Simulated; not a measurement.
A set of 12 reactions (group exchange), with CCSD(T)/CBS values in kJ/mol:

| reaction | ΔE |
| --- | --- |
| `CCCCCCCCCl` + CH₃OH → `CCCCCCCCO` + `CCl` | 1.1 |
| `CO[Si]OC` + `CCC(C)=O` → `CC[Si]OC` + `COC(C)=O` | 105.1 |
| `[OH][GeH]([OH])[Cl]` + `CC` → `C[CH2][GeH]([OH])[OH]` + HCl | 91.5 |
| `CCCCCCCBr` + CH₄ → `CCCBr` + `CCCCC` | 10.6 |
| `CSC(C)C` + CH₄ → `CC(C)C` + CH₃SH | 7.3 |
| `BN([SiH3])[SiH2]Cl` + `C[SiH2]CF` → `C[SiH]([SiH3])CF` + `BN[SiH2]Cl` | 41.4 |
| `CC(F)([SiH3])Br` + `CCCO` → `CC(C)CO` + `FC([SiH3])Br` | 15.8 |
| `CSC[SiH2]O` + `C=C[SiH](O)O` → `C=C[SiH](O)[SiH2]O` + `CSCO` | 217.2 |
| `C[O][SnH2][S]C` + `C=C(O)S` → `C[O][SnH2][SH]` + `C=C(O)SC` | -11.4 |
| `[NH2][GaH][NH2]` + `CC` → `C[CH2][GaH][NH2]` + NH₃ | 54.4 |
| `[AlH2][SiH2]O[SiH3]` + `BC[SiH3]` → `[AlH2][SiH2]BC[SiH3]` + `O[SiH3]` | 92.0 |
| `[CH3][Al]([OH])[SeH]` + `CF` → `[CH3][Al]([OH])[CH2]F` + H₂Se | 150.4 |

Computed with an electronic-structure code on PBE0-D4/def2-TZVP structures; ΔE is electronic, products minus reactants. CCSD(T)/CBS adds triple-zeta CCSD(T) − MP2 to the extrapolated MP2 energy (def2 sets, frozen cores). This one scheme is used for every species. DFT in def2-TZVPP. B3LYP here is the variant with VWN-RPA as its local correlation; programs differ in this. Elements past krypton have def2 core potentials. For Br, Ga, Ge, Se, Sn outer-core shells are correlated without core-valence functions, which leaves a few kJ/mol of doubt a bond. Scalar relativity is left out up to krypton. Each species was taken in one conformer, which may not be the lowest.

**Question.** Give the mean, mean absolute and largest difference (level minus CCSD(T)/CBS, kJ/mol) for: PBE-D4, PBE0-D4, ωB97X-V, ωB97M-V, r2SCAN, B3LYP, HF/def2-TZVPP, SCS-MP2/def2-TZVPP, CCSD(T)/def2-TZVPP, HF/def2-QZVPP, MP2/def2-QZVPP, SCS-MP2/def2-QZVPP, MP2/CBS(def2), CCSD/CBS(def2). (An estimate is asked.)

**Answer.** The calculation gave: 
```json
{"level": "PBE-D4", "mean": "-8.3", "mean absolute": "10.2", "largest": "-29.5"}
{"level": "PBE0-D4", "mean": "-5.1", "mean absolute": "6.5", "largest": "-19.3"}
{"level": "ωB97X-V", "mean": "-1.7", "mean absolute": "4.2", "largest": "-11.6"}
{"level": "ωB97M-V", "mean": "-0.2", "mean absolute": "2.3", "largest": "-8.3"}
{"level": "r2SCAN", "mean": "-2.0", "mean absolute": "5.2", "largest": "13.4"}
{"level": "B3LYP", "mean": "-1.8", "mean absolute": "6.7", "largest": "14.3"}
{"level": "HF/def2-TZVPP", "mean": "6.7", "mean absolute": "12.0", "largest": "39.6"}
{"level": "SCS-MP2/def2-TZVPP", "mean": "3.1", "mean absolute": "4.0", "largest": "12.5"}
{"level": "CCSD(T)/def2-TZVPP", "mean": "-1.1", "mean absolute": "1.5", "largest": "-3.3"}
{"level": "HF/def2-QZVPP", "mean": "7.4", "mean absolute": "12.8", "largest": "42.2"}
{"level": "MP2/def2-QZVPP", "mean": "3.9", "mean absolute": "4.0", "largest": "13.0"}
{"level": "SCS-MP2/def2-QZVPP", "mean": "3.9", "mean absolute": "4.4", "largest": "13.8"}
{"level": "MP2/CBS(def2)", "mean": "4.1", "mean absolute": "4.2", "largest": "13.7"}
{"level": "CCSD/CBS(def2)", "mean": "0.8", "mean absolute": "1.9", "largest": "6.5"}
```

The largest T1 diagnostic in the set is 0.014, for `[AlH2][SiH2]BC[SiH3]` (customary mark 0.02).

CCSD(T)/CBS is a level of theory with its own doubt, and the functionals carry their triple-zeta basis error, so these figures describe this set and don't rank the functionals.

Wall-clock times of runs on species here (2 to 27 atoms): PBE-D4/def2-TZVPP single point (46 runs), 0.25 to 12 s each on 2 to 5 threads, plus one NVIDIA H100 GPU for 7 of the runs; wB97X-V/def2-TZVPP single point (46 runs), 0.6 to 19 s each on 2 to 5 threads, plus one NVIDIA H100 GPU for 7 of the runs; wB97M-V/def2-TZVPP single point (46 runs), 0.8 to 25 s each on 2 to 5 threads, plus one NVIDIA H100 GPU for 7 of the runs; CCSD(T)/def2-QZVPP single point (11 runs), 0.95 s to 4.8 min each on 2 to 4 threads, plus one NVIDIA H100 GPU for 2 of the runs; PBE0-D4/def2-TZVP relaxation (46 runs), 0.65 s to 2 min each on 2 to 5 threads, plus one NVIDIA H100 GPU for 9 of the runs; PBE0-D4/def2-TZVP vibrational analysis (29 runs), 1.5 s to 4.4 min each on 2 to 4 threads. They ran on various AMD EPYC, Arm Neoverse and Intel Xeon processors (where recorded). Some hosts and some GPUs were shared, and the program was a development build.
